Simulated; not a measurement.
A structure relaxed at PBE-D4/def2-SVP, charge 0, singlet:

```xyz
15

Ti    0.723   -0.411    0.440
O     0.026   -1.392    1.802
H     0.462   -1.493    2.666
O     2.521   -0.247    0.629
H     3.182   -0.732    0.106
O    -0.024    1.222    0.529
C    -1.054    1.900    1.188
H    -1.525    1.264    1.973
H    -1.850    2.207    0.471
H    -0.668    2.825    1.675
O     0.295   -1.194   -1.117
C    -0.378   -1.020   -2.328
H    -1.233   -1.731   -2.412
H     0.303   -1.213   -3.188
H    -0.779    0.015   -2.434
```

(1) Give its formula.

(2) Summarise the bond lengths by kind (pairs closer than 1.2 times the sum of covalent radii, bridged metal pairs left out).

Results:

(1) C₂H₈O₄Ti.

(2) 4 × O–Ti 1.79 to 1.82 Å; 2 × C–O 1.40 Å; 6 × C–H 1.11 to 1.12 Å; 2 × H–O 0.97 Å. The metal has 4 neighbours: O 1.82 Å, O 1.82 Å, O 1.80 Å, O 1.79 Å.

Timing: the PBE-D4/def2-SVP relaxation behind this (15 atoms in its input) needed 38 s (wall time) on 2 threads of AMD EPYC 7R13. The host was shared, and the program was a development build.
